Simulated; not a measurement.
All-electron atom: Yb V in [Xe] 4f12. Calculated with a radial shooting solver on a logarithmic mesh with Libxc functionals: scalar-relativistic Kohn-Sham, PBE, spin-unpolarised, spherical densities, finite nucleus; Fermi nuclear charge, rms radius 5.3108 fm.

Normalised radial functions P(r) = r R(r), r in bohr:

r,3d,4s,4d
0.001429,0.0001,0.1746,0.0000
0.00165,0.0001,0.1941,0.0001
0.00189,0.0002,0.2140,0.0001
0.002165,0.0002,0.2352,0.0001
0.002481,0.0003,0.2576,0.0002
0.002865,0.0005,0.2824,0.0002
0.003283,0.0007,0.3064,0.0003
0.003761,0.0010,0.3307,0.0005
0.004309,0.0015,0.3545,0.0007
0.004976,0.0022,0.3783,0.0011
0.005701,0.0032,0.3982,0.0016
0.006531,0.0046,0.4144,0.0023
0.007483,0.0066,0.4252,0.0033
0.008642,0.0098,0.4285,0.0048
0.009901,0.0140,0.4217,0.0069
0.01134,0.0201,0.4027,0.0098
0.013,0.0286,0.3691,0.0140
0.01501,0.0415,0.3149,0.0203
0.0172,0.0586,0.2440,0.0287
0.0197,0.0824,0.1531,0.0403
0.02257,0.1148,0.0426,0.0561
0.02607,0.1618,-0.0930,0.0789
0.02986,0.2216,-0.2329,0.1078
0.03421,0.3001,-0.3750,0.1457
0.0392,0.4016,-0.5068,0.1942
0.04527,0.5383,-0.6167,0.2590
0.05186,0.6982,-0.6729,0.3337
0.05942,0.8894,-0.6636,0.4213
0.06808,1.1100,-0.5733,0.5193
0.07862,1.3687,-0.3819,0.6286
0.09007,1.6241,-0.1177,0.7277
0.1032,1.8720,0.2021,0.8094
0.1182,2.0889,0.5329,0.8569
0.1365,2.2548,0.8278,0.8487
0.1564,2.3240,0.9839,0.7664
0.1792,2.2886,0.9625,0.5981
0.2053,2.1420,0.7344,0.3407
0.2371,1.8770,0.2841,-0.0156
0.2717,1.5521,-0.2713,-0.4008
0.3113,1.1960,-0.8488,-0.7888
0.3566,0.8523,-1.3335,-1.1286
0.4118,0.5412,-1.6421,-1.3827
0.4718,0.3186,-1.6959,-1.4896
0.5406,0.1682,-1.5403,-1.4609
0.6193,0.0787,-1.2452,-1.3163
0.7153,0.0304,-0.8795,-1.0798
0.8195,0.0106,-0.5635,-0.8250
0.9388,0.0031,-0.3207,-0.5811
1.076,0.0008,-0.1608,-0.3758
1.242,0.0001,-0.0666,-0.2142
1.423,0.0000,-0.0248,-0.1134
1.63,0.0000,-0.0078,-0.0536
1.868,0.0000,-0.0020,-0.0223
2.157,0.0000,-0.0004,-0.0075
2.472,0.0000,-0.0001,-0.0023
2.832,0.0000,0.0000,-0.0006
3.244,0.0000,0.0000,-0.0001
3.747,0.0000,0.0000,0.0000
4.293,0.0000,0.0000,0.0000

3d: eigenvalue -1573.1 eV, 0 radial nodes, <r> = 0.196 bohr, 90 % of the charge inside 0.305 bohr. 4s: eigenvalue -516.86 eV, 3 radial nodes at r = 0.0237, 0.0949, 0.255 bohr, <r> = 0.487 bohr, 90 % of the charge inside 0.699 bohr. 4d: eigenvalue -234.05 eV, 1 radial node at r = 0.236 bohr, <r> = 0.556 bohr, 90 % of the charge inside 0.835 bohr.

The calculation behind this needed 0.17 s of wall time on one thread (processor not recorded).
